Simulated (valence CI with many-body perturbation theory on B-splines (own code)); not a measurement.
Ts2+: calculated level list

Method: valence CI with perturbative core correlation (CI+MBPT): five valence electrons over a frozen Dirac-Fock core [Rn] 5f14 6d10, a basis of 9 s, 9 p, 8 d, 6 f, 3 g, 1 h functions for each j, with the one-electron correlation potential Σ1 (screened to all orders), the two-electron term Σ2, the three-electron term Σ3, Breit, model QED; selected single and double excitations, second order for the rest, scaled by the run's own slope (own B-spline code, finite nucleus).

No measured levels were compared; by estimate levels hold to about 250 cm⁻¹ or 0.2 % of their energy and the worst to 1 %, as in measured heavy ions of charge 2 to 7. Core correlation moves these levels by up to 8100 cm⁻¹, and in measured spectra 5 to 20 % of such shifts remained as error; rates that hang on mixing are uncertain with them. The list stops below the first excitations out of the core. The start configuration was taken from a lighter ion of the sequence.

Levels 1 to 11 of 11, with energies above the lowest level, (7s^2 7p1/2^2 7p3/2) J=3/2. "Leading %" is the weight of the configuration and term that name the level; weights of strongly mixed levels are sums over their largest components and can fall short. In the jj column 3d3/2^4 stands for four electrons in 3d with j = 3/2.

| No. | Configuration | Term | J | E (cm⁻¹) | Leading % | Second component | Leading jj | g |
| --- | --- | --- | --- | --- | --- | --- | --- | --- |
| 1 | 7s²7p³ | ²P° | 3/2 | 0.0 | 46 | 27 % 7s²7p³ ⁴S° | 7s^2 7p1/2^2 7p3/2 (98 %) | 1.372 |
| 2 | 7s²7p²8s | ⁴P | 1/2 | 61387 | 48 | 29 % 7s²7p²8s ²S | 7s^2 7p1/2^2 8s (98 %) | 2.029 |
| 3 | 7s²7p³ | ⁴S° | 3/2 | 72234 | 53 | 44 % 7s²7p³ ²D° | 7s^2 7p1/2 7p3/2^2 (97 %) | 1.458 |
| 4 | 7s²7p³ | ²D° | 5/2 | 77173 | 96 |  | 7s^2 7p1/2 7p3/2^2 (96 %) | 1.200 |
| 5 | 7s²7p²7d | ²D | 3/2 | 79041 | 39 | 34 % 7s²7p²7d ⁴F | 7s^2 7p1/2^2 7d3/2 (97 %) | 0.793 |
| 6 | 7s²7p²8p | ²P° | 1/2 | 83517 | 34 | 31 % 7s²7p²8p ⁴D° | 7s^2 7p1/2^2 8p1/2 (76 %) | 0.666 |
| 7 | 7s²7p²7d | ²D | 5/2 | 84501 | 32 | 19 % 7s²7p²7d ⁴D | 7s^2 7p1/2^2 7d5/2 (97 %) | 1.203 |
| 8 | 7s²7p³ | ²P° | 1/2 | 85396 | 76 | 10 % 7s²7p²8p ²P° | 7s^2 7p1/2 7p3/2^2 (76 %) | 0.665 |
| 9 | 7s²7p²8p | ²P° | 3/2 | 100045 | 32 | 20 % 7s²7p²8p ⁴D° | 7s^2 7p1/2^2 8p3/2 (98 %) | 1.336 |
| 10 | 6f7s²7p² | ²F° | 5/2 | 109152 | 37 | 31 % 6f7s²7p² ⁴G° | 6f5/2 7s^2 7p1/2^2 (97 %) | 0.852 |
| 11 | 6f7s²7p² | ²F° | 7/2 | 110791 | 33 | 18 % 6f7s²7p² ⁴F° | 6f7/2 7s^2 7p1/2^2 (97 %) | 1.145 |

The ionisation energy to 7s²7p² ³P0 of the next ion comes out as 22.554 eV. All 11 levels together are meant to be complete up to 114190 cm⁻¹.

Timing: the run behind this took 3.8 min of wall time on one thread of Intel Xeon at 2.3 GHz. The host was shared with other jobs, which can slow a run.
